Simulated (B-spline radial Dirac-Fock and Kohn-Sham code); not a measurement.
Two-hole binding energies of Cf³⁷⁺

System: Cf³⁷⁺ in the configuration [Kr] 4d10 4f14 5s1.

Model: relaxed Dirac-Fock hole states (ΔSCF) with Breit and QED corrections and a finite nucleus. Program: a radial finite-basis atomic code. U is the two-hole binding energy less the two single-hole energies, the effective repulsion of the holes after relaxation. Each two-hole energy is an average over J within one jj subconfiguration.

```
          holes  E(a) (eV)  E(b) (eV)  E(ab) (eV)  U (eV)
   1s⁻¹ 3p1/2⁻¹   136224.4     7585.9    144066.0   255.6
   1s⁻¹ 3p3/2⁻¹   136224.4     6351.0    142774.5   199.1
           2s⁻²    27284.4    27284.4     54968.6   399.8
   2s⁻¹ 2p1/2⁻¹    27284.4    26377.8     54052.1   389.9
        2p1/2⁻²    26377.8    26377.8     53280.7   525.2
        2p3/2⁻²    21170.0    21170.0     42716.1   376.2
   2s⁻¹ 3d3/2⁻¹    27284.4     5718.7     33191.9   188.7
   2s⁻¹ 3d5/2⁻¹    27284.4     5480.0     32943.5   179.1
2p1/2⁻¹ 3d3/2⁻¹    26377.8     5718.7     32285.1   188.6
2p3/2⁻¹ 3d3/2⁻¹    21170.0     5718.7           ?       ?
        3d3/2⁻²     5718.7     5718.7     11585.6   148.1
3d3/2⁻¹ 3d5/2⁻¹     5718.7     5480.0     11345.2   146.5
        4d5/2⁻²     2100.8     2100.8      4268.8    67.1
        4f5/2⁻²     1710.2     1710.2      3491.7    71.2
```

Problem. Give the missing two-hole energy and U.

Solution. E(ab) = 27078.7 eV and U = 190.0 eV.

Values without a named source are computed, but for edge energies of neutral atoms, which are taken from tables.
